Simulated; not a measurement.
`[SiH3][Se][GeH3]` + `C/C(BN)=C\F` → `NB[Se][SiH3]` + `C/[C]([GeH3])=C\F`  (redistribution)

Program: an electronic-structure code. Geometries: PBE0-D4/def2-TZVP. ΔE: electronic, gas phase. CCSD(T)/CBS is the MP2 limit (def2-TZVPP, def2-QZVPP) plus CCSD(T) − MP2 in def2-TZVPP, frozen cores. Double bonds are as drawn, so ΔE can hold a change between cis and trans. Functionals use def2-TZVPP. B3LYP here is the variant with VWN-RPA as its local correlation; programs differ in this. For Ge, Se outer-core shells are correlated without core-valence functions, which leaves a few kJ/mol of doubt a bond. Scalar relativity is left out up to krypton. One conformer a species, not always the lowest.

`[SiH3][Se][GeH3]`:

```xyz
9

Si   -0.526    0.676    1.470
Se    0.238   -1.362    0.815
Ge    0.542   -0.749   -1.441
H     0.494    1.729    1.227
H    -0.810    0.573    2.922
H    -1.766    1.040    0.737
H     1.543    0.412   -1.533
H     1.089   -1.995   -2.146
H    -0.803   -0.325   -2.050
```

`C/C(BN)=C\F`:

```xyz
13

C    -0.593   -0.903   -1.001
C    -0.385   -0.184    0.298
B     0.763    0.832    0.515
N     1.667    1.127   -0.504
C    -1.182   -0.380    1.345
F    -2.222   -1.223    1.332
H    -0.782   -0.192   -1.811
H    -1.433   -1.597   -0.962
H     0.300   -1.472   -1.276
H     0.896    1.388    1.570
H     2.420    1.781   -0.393
H     1.629    0.708   -1.418
H    -1.077    0.113    2.305
```

`NB[Se][SiH3]`:

```xyz
10

N     1.023    1.016   -0.787
B     0.942   -0.292   -1.243
Se   -0.137   -1.717   -0.434
Si   -1.212   -0.551    1.191
H     1.604    1.695   -1.248
H     0.562    1.372    0.033
H     1.568   -0.626   -2.203
H    -2.262    0.336    0.628
H    -0.256    0.302    1.951
H    -1.832   -1.534    2.111
```

`C/[C]([GeH3])=C\F`:

```xyz
12

C    -1.235    0.906   -0.127
C     0.066    0.173   -0.229
Ge    0.467   -1.257    1.020
C     0.982    0.448   -1.143
F     0.823    1.414   -2.063
H    -1.338    1.380    0.854
H    -1.323    1.680   -0.890
H    -2.079    0.219   -0.236
H     0.446   -0.713    2.460
H    -0.599   -2.362    0.908
H     1.854   -1.839    0.705
H     1.938   -0.052   -1.258
```

```csv
level,ΔE (kcal/mol),difference from CCSD(T)/CBS
PBE-D4,9.8,1.1
PBE0-D4,10.3,1.6
B3LYP-D4,10.6,1.9
ωB97M-V,10.3,1.6
B2PLYP,10.1,1.4
PBE,10.0,1.3
r2SCAN,10.3,1.6
B3LYP,11.1,2.4
MP2/def2-TZVPP,8.2,-0.5
SCS-MP2/def2-TZVPP,8.6,-0.1
CCSD/def2-TZVPP,8.9,0.2
CCSD(T)/def2-TZVPP,8.4,-0.3
HF/def2-QZVPP,12.7,4.0
HF/CBS(def2),12.7,4.0
MP2/CBS(def2),8.6,-0.1
CCSD/CBS(def2),9.2,0.5
CCSD(T)/CBS,8.7,0
```

Largest T1 diagnostic among the species: 0.012.

In def2-TZVPP, CCSD(T) changes the Hartree–Fock value by −4.1 kcal/mol (the triples alone add −0.5 kcal/mol) and MP2 changes it by −4.2 kcal/mol.

CCSD(T)/CBS has its own doubt, a few kJ/mol and more with outer-core shells, so smaller differences from it don't rank the levels.

Wall-clock times of runs on species here (9 to 13 atoms): PBE-D4/def2-TZVPP single point (4 runs), 1.6 to 3.2 s each; B97M-V/def2-TZVPP single point, 3.8 s; B3LYP-D4/def2-TZVPP single point (4 runs), 3.2 to 6.5 s each; PBE0-D4/def2-TZVP relaxation (4 runs), 11 to 83 s each; MP2/def2-QZVPP single point (4 runs), 15 to 36 s each; CCSD(T)/def2-TZVPP single point (4 runs), 69 s to 6.5 min each. They ran on 4 threads of Arm Neoverse V1 or Intel Xeon Platinum 8581C. The hosts were shared, so the times are rough. The program was a development build.
